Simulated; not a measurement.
Values are calculated unless marked as measured or tabulated.
No+, configuration [Rn] 5f14 7p1 (not the ground configuration).

Code: a radial shooting solver on a logarithmic mesh with Libxc functionals. Model: Dirac Kohn-Sham, PBEsol, spin-unpolarised, spherical densities, point nucleus; open shells fill j = l - 1/2 first.

Energy parts (eV):
part                       energy
total                 -1001463.33
kinetic                1320213.86
electron-nucleus      -2673075.95
Hartree                 367055.30
exchange-correlation    -15656.55

Orbitals (lengths in bohr, moments of r in powers of bohr):
orbital	occ.	eigenvalue (eV)	<r^2>	small-component weight
1s1/2	2	-149960.9	0.0001917	1.64e-01
2s1/2	2	-29175.80	0.002775	3.95e-02
2p1/2	2	-28202.48	0.001865	3.96e-02
2p3/2	4	-21705.95	0.003020	3.18e-02
3s1/2	2	-7598.357	0.01809	1.37e-02
3p1/2	2	-7160.333	0.01608	1.37e-02
3p3/2	4	-5623.104	0.02210	1.14e-02
3d3/2	4	-4967.444	0.01636	1.13e-02
3d5/2	6	-4677.545	0.01792	1.07e-02
4s1/2	2	-2049.076	0.08227	5.18e-03
4p1/2	2	-1846.850	0.08108	5.07e-03
4p3/2	4	-1425.731	0.1065	4.18e-03
4d3/2	4	-1116.503	0.1031	3.96e-03
4d5/2	6	-1042.846	0.1107	3.76e-03
4f5/2	6	-635.1913	0.09905	3.42e-03
4f7/2	8	-614.4865	0.1025	3.34e-03
5s1/2	2	-479.3082	0.3328	1.83e-03
5p1/2	2	-395.2185	0.3537	1.72e-03
5p3/2	4	-284.0802	0.4658	1.37e-03
5d3/2	4	-163.6782	0.5583	1.15e-03
5d5/2	6	-147.4324	0.6043	1.07e-03
6s1/2	2	-72.0322	1.630	4.37e-04
6p1/2	2	-47.0589	2.044	3.47e-04
6p3/2	4	-30.4308	3.046	2.29e-04
5f5/2	6	-15.2226	1.323	5.84e-04
5f7/2	8	-12.8845	1.453	5.48e-04
7p1/2	1	-6.7413	20.26	3.04e-05
7p3/2	0	-5.4941	27.76	2.29e-05

The highest occupied level is 7p1/2 at -6.741 eV. Summed over all electrons, <r^2> = 72.04 bohr^2, which gives a Langevin (diamagnetic) susceptibility term of -57.1 x 10^-6 cm^3/mol.

The run behind this took 0.24 s (wall time) on one thread (processor not recorded).
